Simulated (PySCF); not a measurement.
Nuclear quadrupole coupling in `CN(C)[SiH2]N(C)CCC#N`

Species: C₆H₁₅N₃Si.
Structure used (PBE0-D3(BJ)/def2-SVP), in Å, numbered top down from 1:
```xyz
25
C6H15N3Si angstrom
C     -2.702   -1.610   -0.029
N     -2.068   -0.326   -0.175
C     -2.461    0.653    0.806
Si    -1.157    0.143   -1.569
N      0.259    1.008   -1.041
C      0.762    2.191   -1.693
C      1.095    0.449   -0.013
C      2.328   -0.292   -0.568
C      3.170   -0.840    0.486
N      3.812   -1.264    1.350
H     -3.804   -1.554   -0.136
H     -2.330   -2.314   -0.788
H     -2.493   -2.047    0.965
H     -1.892    1.584    0.665
H     -3.540    0.901    0.751
H     -2.259    0.294    1.833
H     -0.896   -1.147   -2.285
H     -1.816    1.100   -2.516
H      1.667    2.011   -2.304
H     -0.003    2.606   -2.366
H      1.015    2.974   -0.953
H      1.437    1.242    0.678
H      0.500   -0.255    0.589
H      2.001   -1.115   -1.225
H      2.940    0.384   -1.185
```

Field gradients from the PBE0/pcSseg-1 density (PySCF, non-relativistic), principal values in atomic units, ordered |Vxx| ≤ |Vyy| ≤ |Vzz|:

```json
{"atom": "N2", "Vxx": "0.3508", "Vyy": "0.7508", "Vzz": "-1.1016"}
{"atom": "N5", "Vxx": "0.3373", "Vyy": "0.7730", "Vzz": "-1.1103"}
{"atom": "N10", "Vxx": "0.4501", "Vyy": "0.4849", "Vzz": "-0.9351"}
```

Q: Find the asymmetry η = (Vxx − Vyy)/Vzz and the couplings χ = eQV/h (234.96 MHz × Q in barn × V in au), with Q(14N) = 0.02044 b.

A: 
| atom | environment | nucleus | η | χzz (MHz) | χxx (MHz) | χyy (MHz) |
| --- | --- | --- | --- | --- | --- | --- |
| N2 | silicon-bound nitrogen | 14N | 0.36 | -5.29 | 1.68 | 3.61 |
| N5 | silicon-bound nitrogen | 14N | 0.39 | -5.33 | 1.62 | 3.71 |
| N10 | nitrile nitrogen | 14N | 0.04 | -4.491 | 2.162 | 2.329 |

The gradient is axial or nearly so (η below 0.05) at N10. The tensor is traceless: Vxx + Vyy + Vzz = 0.

Q: What is Vzz at N10 in SI units (1 au = 9.71736 × 10²¹ V/m²)?

A: -0.9351 au = -9.087 × 10²¹ V/m².

Q: And the gradient at the other heavy atoms, for which no coupling is worked out here?

A: 
```
atom                   environment  Vzz (au)     η
  C1               N-methyl carbon     0.231  0.10
  C3               N-methyl carbon     0.224  0.09
 Si4                  SiH2 silicon    -0.246  0.71
  C6               N-methyl carbon     0.232  0.15
  C7  sp3 carbon bound to nitrogen     0.197  0.99
  C8  sp3 carbon next to a nitrile     0.189  0.15
  C9                nitrile carbon    -0.398  0.02
```

Were the hydrogens deuterons (Q(2H) = 0.00286 b), χzz would run from 90 kHz (H18 and H17) to 193 kHz (H12 and H20).

The structure is a single PBE0-D3(BJ)/def2-SVP conformer in the gas phase; no vibrational or solvent corrections. With so small a basis the couplings can be 20 % off.

These values come from a run that also computed NMR shieldings. Time: 63 s wall; peak memory 1.4 GiB. Hardware: one thread of an Arm Neoverse V1, shared host with 32 logical CPUs at a one-minute load of 16.
